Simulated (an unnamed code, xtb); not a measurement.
# C4H4Cl2Si: 5 structures ranked

5 gas-phase structures of C4H4Cl2Si, from a drawn sample of its isomers (lower ones may exist). Each was relaxed with GFN2-xTB:

A. `ClC1=C[SiH2]C=C1Cl`, a singlet
B. `ClC1=C[SiH2]C(Cl)=C1`, a singlet
C. `ClC1=C[Si@@H](Cl)C=C1`, a singlet
D. `ClC1=CC=C[Si@@H]1Cl`, a singlet
E. `Cl[Si]1(Cl)C=CC=C1`, a singlet

Q: Which do you expect lowest at r2SCAN-D4/def2-SVP, and how would the others follow?

A: Calculated order at r2SCAN-D4/def2-SVP: E (0.000), C (1.473), D (1.602), A (2.962), B (2.991) eV. Less than 1 kcal/mol parts A and B, so the order within that pair means little.

Energies above the lowest of each column, in eV; the last columns are at PBE-D3(BJ)/def2-SVP geometries and were run for some of them only (a dash: not run or not comparable):

| structure | GFN2-xTB | HF/STO-3G | r2SCAN-D4/def2-SVP | PBE-D3(BJ)/def2-SVP | CCSD(T)/def2-SVP + ΔMP2/def2-TZVPP |
| --- | --- | --- | --- | --- | --- |
| E | 0.000 | 0.000 | 0.000 | 0.000 | 0.000 |
| C | 0.725 | 1.424 | 1.473 | 1.410 | 1.508 |
| D | 0.811 | 1.512 | 1.602 | 1.518 | 1.644 |
| A | 1.682 | 2.975 | 2.962 | – | – |
| B | 1.702 | 2.928 | 2.991 | – | – |

Every level run on E puts it lowest or level with the lowest. Frequencies (GFN2-xTB) were run for C, D, E alone. ΔMP2 is the change of the MP2 energy from the smaller to the larger basis.

Over these structures GFN2-xTB departs from r2SCAN-D4/def2-SVP by 0.370 eV on average once a common shift is removed. The r2SCAN-D4/def2-SVP energy: about 3.6 s on a shared host (unnamed code, xtb 6.7.1).

Hardware used for the timed runs behind this: 2 threads of Arm Neoverse V1. The machines were shared, and the unnamed code was a development build.
